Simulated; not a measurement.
Reactions of C₂H₆F₂OSi, SMILES `COC(F)(F)[SiH3]`.

Calculated with an electronic-structure code (gas phase, PBE0-D4/def2-TZVP geometries, no zero-point term in ΔE). CCSD(T)/CBS adds triple-zeta CCSD(T) − MP2 to the extrapolated MP2 energy (def2 sets, frozen cores). This one scheme is used for every species, atoms too. For atomizations the MP2-based limit and the directly extrapolated one differ by several kJ/mol either way, and by 10 to 25 for some Ge, Se and Sn compounds, so smaller differences from it don't rank the levels. No spin–orbit coupling; open shells (•) take unrestricted orbitals. Spin–orbit coupling would lower the free atoms: a little for C, F, O, Si. Elements past krypton have def2 core potentials. Bonds to Br, Ga, Mo are less sure, by a few kJ/mol each and by 10 to 20 or more in all where they break to atoms, as the def2 sets lack core-valence functions. Scalar relativity is left out up to krypton. Each species was taken in one conformer, which may not be the lowest.

Q: Order these by ΔE at CCSD(T)/CBS, lowest first. (Best estimate.)
A. `COC(F)(F)[SiH3]` → `F[C]F` + `CO[SiH3]`
B. `COC(F)(F)[SiH3]` + `[O]=[Mo]([OH])([OH])([Cl])[Cl]` → `C[O][Mo](=[O])([OH])([Cl])[Cl]` + `OC(F)(F)[SiH3]`
C. `COC(F)(F)[SiH3]` → `COC(F)F` + `[SiH2]`
D. `COC(F)(F)[SiH3]` + `[OH][Ga]([Br])[Br]` → `[SiH3][O][Ga]([Br])[Br]` + `COC(F)F`
E. `COC(F)(F)[SiH3]` + HCl → `FC(F)([SiH3])Cl` + CH₃OH
F. `COC(F)(F)[SiH3]` + `NC=O` → `O=CN[SiH3]` + `COC(F)F`
G. `COC(F)(F)[SiH3]` + H₂ → `COC(F)F` + SiH₄
H. `COC(F)(F)[SiH3]` → 2 C• + 2 F• + 6 H• + O• + Si•

A: D (-123.2 kJ/mol), F (-76.9 kJ/mol), G (-44.7 kJ/mol), B (-16.6 kJ/mol), E (+46.1 kJ/mol), A (+149.8 kJ/mol), C (+211.3 kJ/mol), H (+4347.1 kJ/mol).

Largest T1 diagnostic: 0.024, for `[O]=[Mo]([OH])([OH])([Cl])[Cl]`.

Wall-clock times of runs on species here (2 to 12 atoms): PBE0-D4/def2-TZVP relaxation (17 runs), 0.15 to 40 s each on 2 to 4 threads, plus one NVIDIA H100 GPU for 4 of the runs; PBE0-D4/def2-TZVP vibrational analysis (14 runs), 0.15 s to 2.6 min each on 2 to 4 threads, plus one NVIDIA H100 GPU for 3 of the runs. They ran on various AMD EPYC, Arm Neoverse and Intel Xeon processors (where recorded). Some hosts and some GPUs were shared, so the times are rough. The program was a development build.
